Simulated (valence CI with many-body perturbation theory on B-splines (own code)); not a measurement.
# E1 line list for Db+

Level of theory: configuration interaction combined with many-body perturbation theory (CI+MBPT): four valence electrons over a frozen Dirac-Fock core [Rn] 5f14, a basis of 7 s, 7 p, 8 d, 6 f, 4 g, 1 h functions for each j, with the one-electron correlation potential Σ1, the two-electron term Σ2, the three-electron term Σ3, Breit, model QED; selected CI, second order for the rest, scaled by the run's own slope (own B-spline code, finite nucleus).

With an open or low-lying d shell, typical errors are a few hundred cm⁻¹, and configurations can be misplaced against each other by 1,000 to 3,000. Among the levels kept, up to 400 cm⁻¹ of a level comes from second order outside the variational space, and about a tenth of that is noise between levels of different J, which matters for small intervals.

Lines 351 to 400 of 574 in falling wavelength, among levels below 78872 cm⁻¹, chosen from the strongest by gf and those to the six lowest levels. Wavelengths and rates use the calculated energies, so an error of 400 cm⁻¹ moves a line at 2031 Å by 0.81 % and its rate by three times that or more. Electric multipoles are in the length gauge, E1 and E2 with the static RPA response of the core. Weak lines are less certain than strong ones. Lines between different terms over intervals too small for the method are left out, as are lines whose strength nearly cancels. Where a level lies close to another of its J and parity, the split of strength between their lines is uncertain. The highest levels of a list are the least certain.

Names give the largest LS component (configuration and term), which can be under half, so a name can repeat, a term be missing and a line seem to break the LS rules; names also repeat where a configuration has a term twice. Letters in brackets count levels of one name in rising energy.

| λ vac (Å) | Upper | Lower | A (s⁻¹) | S (a.u.) |
| --- | --- | --- | --- | --- |
| 2031 | 6d3 7p 3F°_2 [a] | 6d3 7s 3F_2 [a] | 4.36e+07 | 9.01e-01 |
| 2029 | 6d2 7s 7p 3F°_2 [b] | 6d2 7s2 3P_1 | 1.50e+07 | 3.08e-01 |
| 2029 | 6d2 7s 7p 5D°_4 [b] | 6d3 7s 5F_3 | 3.21e+07 | 1.19e+00 |
| 2027 | 6d2 7s 8s 5F_2 | 6d 7s2 7p 3D°_1 | 6.32e+07 | 1.30e+00 |
| 2026 | 6d3 7p 1F°_3 | 6d3 7s 3G_4 | 5.76e+07 | 1.66e+00 |
| 2025 | 6d3 7p 5D°_3 [a] | 6d3 7s 3G_3 | 1.04e+08 | 2.99e+00 |
| 2023 | 6d3 7p 5D°_3 [b] | 6d3 7s 3F_2 [a] | 6.26e+07 | 1.79e+00 |
| 2020 | 6d2 7s 7p 3G°_4 [d] | 6d3 7s 5F_5 | 5.68e+07 | 2.08e+00 |
| 2014 | 6d2 7s 7p 3F°_2 [b] | 6d2 7s2 3P_2 | 9.76e+07 | 1.97e+00 |
| 2004 | 6d2 7s 7p 3P°_1 [c] | 6d3 7s 3F_2 [a] | 2.28e+08 | 2.71e+00 |
| 2003 | 6d3 7p 3I°_5 | 6d3 7s 5F_4 [b] | 3.24e+07 | 1.41e+00 |
| 1997 | 6d2 7s 7p 3H°_6 | 6d3 7s 5F_5 | 1.03e+08 | 5.27e+00 |
| 1987 | 6d3 7p 3F°_2 [a] | 6d3 7s 3G_3 | 7.82e+07 | 1.51e+00 |
| 1981 | 6d3 7p 5G°_2 [a] | 6d2 7s2 3F_2 | 1.77e+07 | 3.40e-01 |
| 1980 | 6d3 7p 5D°_1 [d] | 6d3 7s 5P_2 | 8.30e+07 | 9.55e-01 |
| 1979 | 6d3 7p 5D°_3 [b] | 6d3 7s 3G_3 | 4.73e+07 | 1.27e+00 |
| 1977 | 6d2 7s 7p 3F°_3 [c] | 6d2 7s2 3F_4 | 3.28e+07 | 8.76e-01 |
| 1977 | 6d2 7s 7p 3D°_1 [b] | 6d2 7s2 3P_2 | 1.91e+08 | 2.19e+00 |
| 1976 | 6d2 7s 7p 3D°_1 [c] | 6d2 7s2 3P_1 | 2.64e+07 | 3.02e-01 |
| 1974 | 6d3 7p 3H°_4 | 6d3 7s 5F_4 [b] | 2.49e+07 | 8.52e-01 |
| 1970 | 6d3 7p 5G°_5 [a] | 6d3 7s 5F_4 [b] | 2.90e+07 | 1.21e+00 |
| 1967 | 6d2 7s 7p 5D°_3 [a] | 6d2 7s2 3F_2 | 2.69e+07 | 7.08e-01 |
| 1964 | 6d2 7s 7p 3F°_2 [b] | 6d2 7s2 3F_3 | 3.08e+07 | 5.76e-01 |
| 1961 | 6d3 7p 5G°_5 [b] | 6d3 7s 3G_4 | 2.85e+07 | 1.17e+00 |
| 1952 | 6d2 7s 7p 3D°_2 [d] | 6d3 7s 5P_2 | 1.61e+08 | 2.95e+00 |
| 1951 | 6d3 7p 5G°_4 | 6d2 7s2 3F_4 | 1.26e+08 | 4.17e+00 |
| 1948 | 6d3 7p 3D°_2 | 6d2 7s2 3P_1 | 2.90e+07 | 5.29e-01 |
| 1947 | 6d3 7p 3F°_2 [b] | 6d3 7s 3F_2 [a] | 1.57e+08 | 2.85e+00 |
| 1944 | 6d2 7s 7p 3G°_4 [c] | 6d3 7s 5F_3 | 8.72e+07 | 2.85e+00 |
| 1944 | 6d3 7p 3I°_5 | 6d3 7s 5F_4 [a] | 2.65e+07 | 1.06e+00 |
| 1936 | 6d2 7s 7p 3D°_2 [d] | 6d3 7s 5P_1 | 9.96e+07 | 1.78e+00 |
| 1936 | 6d2 7s 7p 3F°_3 [a] | 6d2 7s2 3F_3 | 5.24e+07 | 1.31e+00 |
| 1935 | 6d3 7p 5F°_4 [a] | 6d3 7s 5F_5 | 8.72e+07 | 2.80e+00 |
| 1927 | 6d2 7s 7p 5P°_2 | 6d2 7s2 3P_1 | 3.41e+07 | 6.02e-01 |
| 1926 | 6d3 7p 5F°_3 | 6d3 7s 5F_4 [b] | 7.49e+07 | 1.85e+00 |
| 1925 | 6d3 7p 3G°_4 | 6d3 7s 3G_3 | 3.42e+07 | 1.08e+00 |
| 1923 | 6d3 7p 3D°_1 [a] | 6d2 7s2 3F_2 | 1.62e+08 | 1.71e+00 |
| 1916 | 6d3 7p 3H°_4 | 6d3 7s 5F_4 [a] | 3.94e+07 | 1.23e+00 |
| 1913 | 6d3 7p 5G°_5 [a] | 6d3 7s 5F_4 [a] | 1.62e+08 | 6.16e+00 |
| 1911 | 6d2 7s 7p 3F°_2 [c] | 6d2 7s2 3F_3 | 7.58e+07 | 1.31e+00 |
| 1910 | 6d2 7s 7p 3H°_5 | 6d2 7s2 3F_4 | 2.29e+07 | 8.65e-01 |
| 1904 | 6d2 7s 7p 3F°_4 [c] | 6d3 7s 5F_5 | 5.99e+07 | 1.84e+00 |
| 1903 | 6d2 7s 7p 3P°_1 [a] | 6d3 7s 5F_2 | 1.09e+08 | 1.12e+00 |
| 1896 | 6d 7s2 8s 3D_1 | 6d 7s2 7p 3F°_2 | 3.20e+08 | 3.23e+00 |
| 1896 | 6d2 7s 7p 5D°_4 [b] | 6d2 7s2 3F_4 | 1.79e+08 | 5.41e+00 |
| 1892 | 6d2 7s 7p 3D°_3 [b] | 6d2 7s2 1D_2 | 6.58e+07 | 1.54e+00 |
| 1889 | 6d2 7s 7p 5D°_4 [c] | 6d2 7s2 3F_4 | 1.54e+08 | 4.62e+00 |
| 1888 | 6d2 7s 7p 3D°_3 [a] | 6d2 7s2 3F_4 | 1.38e+08 | 3.21e+00 |
| 1888 | 6d3 7p 3D°_2 | 6d2 7s2 3F_3 | 1.49e+08 | 2.48e+00 |
| 1879 | 6d2 7s 7p 5D°_3 [b] | 6d2 7s2 3P_2 | 7.10e+07 | 1.63e+00 |

Timing: the calculation behind this needed 6.7 min on one thread of Intel Xeon at 2.3 GHz. The host was shared with other jobs, which can slow a run.
